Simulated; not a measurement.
Calculated with an electronic-structure code (gas phase, PBE0-D4/def2-TZVP geometries, no zero-point term in ΔE). CCSD(T)/CBS is the MP2 limit (def2-TZVPP, def2-QZVPP) plus CCSD(T) − MP2 in def2-TZVPP, frozen cores. DFT in def2-TZVPP. B3LYP here is the variant with VWN-RPA as its local correlation; programs differ in this. Elements past krypton have def2 core potentials. For Ge, Te outer-core shells are correlated without core-valence functions, which leaves a few kJ/mol of doubt a bond. Scalar relativity is left out up to krypton. One conformer a species, not always the lowest.

Consider the cleavage of the Si–Ge bond: `[F][GeH]([AlH2])[SiH3]` + `ClC[TeH]` → `[SiH3][Te]CCl` + `[F][GeH2][AlH2]`.

```json
{"level": "ωB97M-V", "ΔE (eV)": "-0.39"}
{"level": "r2SCAN", "ΔE (eV)": "-0.38"}
{"level": "B3LYP", "ΔE (eV)": "-0.35"}
{"level": "HF/def2-TZVPP", "ΔE (eV)": "-0.44"}
{"level": "CCSD/def2-TZVPP", "ΔE (eV)": "-0.37"}
{"level": "MP2/def2-QZVPP", "ΔE (eV)": "-0.50"}
{"level": "SCS-MP2/def2-QZVPP", "ΔE (eV)": "-0.48"}
{"level": "HF/CBS(def2)", "ΔE (eV)": "-0.45"}
```

Task: What does CCSD(T)/CBS give? (Best estimate.)

Result: The calculation gave: -0.41 eV. The listed levels differ from it by 0.02, 0.03, 0.06, -0.03, 0.04, -0.09, -0.07, -0.04 eV.

Largest T1 diagnostic among the species: 0.013.

From PBE to PBE0 (25 % exact exchange), in def2-TZVPP and without D4, ΔE moves by −0.04 eV.

CCSD(T)/CBS has its own doubt, a few kJ/mol and more with outer-core shells, so smaller differences from it don't rank the levels.

Wall-clock times of runs on species here (6 to 10 atoms): PBE0-D4/def2-TZVPP single point (4 runs), 2.4 to 3.6 s each; wB97M-V/def2-TZVPP single point (4 runs), 10 to 13 s each; PBE0-D4/def2-TZVP relaxation (4 runs), 20 to 37 s each; CCSD(T)/def2-TZVPP single point (4 runs), 51 s to 2.9 min each. They ran on 2 to 4 threads of Arm Neoverse V1. The hosts were shared with other jobs. The program was a development build.
